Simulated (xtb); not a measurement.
xtb input (GFN1-xTB):

```bash
xtb mol.xyz --gfn 1 --sp --chrg -1 --uhf 0
```
mol.xyz:
```
5

C     -1.55014401     0.01612694    -0.03329130
Se     0.44456922    -0.00462508     0.00954768
H     -1.92706299    -0.59608292    -0.85700175
H     -1.92491067     1.03442984    -0.16736923
H     -1.96251570    -0.37785583     0.89949748
```

Output:

```
           -------------------------------------------------
          |                Calculation Setup                |
           -------------------------------------------------

           -------------------------------------------------
          |                 G F N 1 - x T B                 |
           -------------------------------------------------

        Reference                      10.1021/acs.jctc.7b00118
      * Hamiltonian:
        H0-scaling (s, p, d)           1.850000    2.250000    2.000000
        zeta-weighting                 0.000000
      * Dispersion:
        s8                             2.400000
        a1                             0.630000
        a2                             5.000000
        s9                             0.000000
      * Repulsion:
        kExp                           1.500000
        rExp                           1.000000
      * Coulomb:
        alpha                          2.000000
        third order                    atomic
        anisotropic                    false
      * Halogen bond correction:
        rad-scale                      1.300000
        damping                        0.440000

          ...................................................
          :                      SETUP                      :
          :.................................................:
          :  # basis functions                  20          :
          :  # atomic orbitals                  19          :
          :  # shells                           11          :
          :  # electrons                        14          :
          :  # halogen bonds                     0          :
          :  max. iterations                   250          :
          :  Hamiltonian                  GFN1-xTB          :
          :  restarted?                      false          :
          :  GBSA solvation                  false          :
          :  PC potential                    false          :
          :  electronic temp.          300.0000000     K    :
          :  accuracy                    1.0000000          :
          :  -> integral cutoff          0.2500000E+02      :
          :  -> integral neglect         0.1000000E-07      :
          :  -> SCF convergence          0.1000000E-05 Eh   :
          :  -> wf. convergence          0.2000000E-04 e    :
          :  Broyden damping             0.4000000          :
          :  net charge                         -1          :
          :  unpaired electrons                  0          :
          ...................................................

 iter      E             dE          RMSdq      gap      omega  full diag
   1     -7.2634900 -0.726349E+01  0.680E+00    3.43       0.0  T
   2     -7.2659936 -0.250364E-02  0.411E+00    3.61       1.0  T
   3     -7.2663349 -0.341238E-03  0.515E-01    3.78       1.0  T
   4     -7.2664435 -0.108679E-03  0.381E-01    3.80       1.0  T
   5     -7.2666262 -0.182677E-03  0.113E-01    3.78       1.0  T
   6     -7.2666466 -0.203723E-04  0.495E-03    3.76       9.0  T
   7     -7.2666466 -0.333729E-07  0.158E-04    3.76     283.3  T
   8     -7.2666466 -0.177485E-10  0.653E-05    3.76     685.0  T

   *** convergence criteria satisfied after 8 iterations ***

         #    Occupation            Energy/Eh            Energy/eV
      -------------------------------------------------------------
         1        2.0000           -0.4648790             -12.6500
         2        2.0000           -0.3696968             -10.0600
         3        2.0000           -0.2680215              -7.2932
         4        2.0000           -0.2680215              -7.2932
         5        2.0000           -0.1718166              -4.6754
         6        2.0000           -0.0475152              -1.2930
         7        2.0000           -0.0475152              -1.2930 (HOMO)
         8                          0.0906471               2.4666 (LUMO)
         9                          0.1487665               4.0481
        10                          0.1718620               4.6766
        11                          0.1718620               4.6766
        12                          0.3129501               8.5158
       ...                                ...                  ...
        19                          0.6932982              18.8656
      -------------------------------------------------------------
                  HL-Gap            0.1381622 Eh            3.7596 eV
             Fermi-level            0.0215660 Eh            0.5868 eV

 SCC (total)                   0 d,  0 h,  0 min,  0.002 sec
 SCC setup                      ...        0 min,  0.000 sec (  2.996%)
 Dispersion                     ...        0 min,  0.000 sec (  1.722%)
 classical contributions        ...        0 min,  0.000 sec (  0.827%)
 integral evaluation            ...        0 min,  0.000 sec ( 23.709%)
 iterations                     ...        0 min,  0.001 sec ( 36.349%)
 molecular gradient             ...        0 min,  0.001 sec ( 30.391%)
 printout                       ...        0 min,  0.000 sec (  3.562%)

         :::::::::::::::::::::::::::::::::::::::::::::::::::::
         ::                     SUMMARY                     ::
         :::::::::::::::::::::::::::::::::::::::::::::::::::::
         :: total energy              -7.215823164217 Eh    ::
         :: gradient norm              0.010622003090 Eh/a0 ::
         :: HOMO-LUMO gap              3.759586089208 eV    ::
         ::.................................................::
         :: SCC energy                -7.266646618630 Eh    ::
         :: -> electrostatic           0.154984596822 Eh    ::
         :: repulsion energy           0.051756377797 Eh    ::
         :: dispersion energy         -0.000932923383 Eh    ::
         :: halogen bond corr.         0.000000000000 Eh    ::
         :: add. restraining           0.000000000000 Eh    ::
         :: total charge              -1.000000000000 e     ::
         :::::::::::::::::::::::::::::::::::::::::::::::::::::

           -------------------------------------------------
          |                Property Printout                |
           -------------------------------------------------

    * Orbital Energies and Occupations

         #    Occupation            Energy/Eh            Energy/eV
      -------------------------------------------------------------
         1        2.0000           -0.4648790             -12.6500
         2        2.0000           -0.3696968             -10.0600
         3        2.0000           -0.2680215              -7.2932
         4        2.0000           -0.2680215              -7.2932
         5        2.0000           -0.1718166              -4.6754
         6        2.0000           -0.0475152              -1.2930
         7        2.0000           -0.0475152              -1.2930 (HOMO)
         8                          0.0906471               2.4666 (LUMO)
         9                          0.1487665               4.0481
        10                          0.1718620               4.6766
        11                          0.1718620               4.6766
        12                          0.3129501               8.5158
        13                          0.3129501               8.5158
        14                          0.3249045               8.8411
        15                          0.3249045               8.8411
        16                          0.5201473              14.1539
        17                          0.5294568              14.4073
        18                          0.5294568              14.4073
        19                          0.6932982              18.8656
      -------------------------------------------------------------
Note: The following floating-point exceptions are signalling: IEEE_DENORMAL
normal termination of xtb
                  HL-Gap            0.1381622 Eh            3.7596 eV
             Fermi-level            0.0215660 Eh            0.5868 eV

  Mulliken/CM5 charges         n(s)   n(p)   n(d)
     1C    -0.10896 -0.25512   1.016  3.093  0.000
     2Se   -0.68379 -0.68892   1.966  4.756 -0.038
     3H    -0.06908 -0.01866   1.069  0.000  0.000
     4H    -0.06908 -0.01866   1.069  0.000  0.000
     5H    -0.06908 -0.01866   1.069  0.000  0.000

Wiberg/Mayer (AO) data.
largest (>0.10) Wiberg bond orders for each atom

 ---------------------------------------------------------------------------
     #   Z sym  total        # sym  WBO       # sym  WBO       # sym  WBO
 ---------------------------------------------------------------------------
     1   6 C    3.939 --     3 H    1.003     5 H    1.003     4 H    1.003
                             2 Se   0.929
     2  34 Se   0.998 --     1 C    0.929
     3   1 H    1.037 --     1 C    1.003
     4   1 H    1.037 --     1 C    1.003
     5   1 H    1.037 --     1 C    1.003
 ---------------------------------------------------------------------------

Topologies differ in total number of bonds
Writing topology from bond orders to xtbtopo.mol

 dipole moment from electron density (au)
     X       Y       Z
  -0.0081   0.0001  -0.0002  total (Debye):    0.021

           -------------------------------------------------
          | TOTAL ENERGY               -7.215823164217 Eh   |
          | GRADIENT NORM               0.010622003090 Eh/α |
          | HOMO-LUMO GAP               3.759586089208 eV   |
           -------------------------------------------------

------------------------------------------------------------------------
------------------------------------------------------------------------
 total:
 SCF:
```
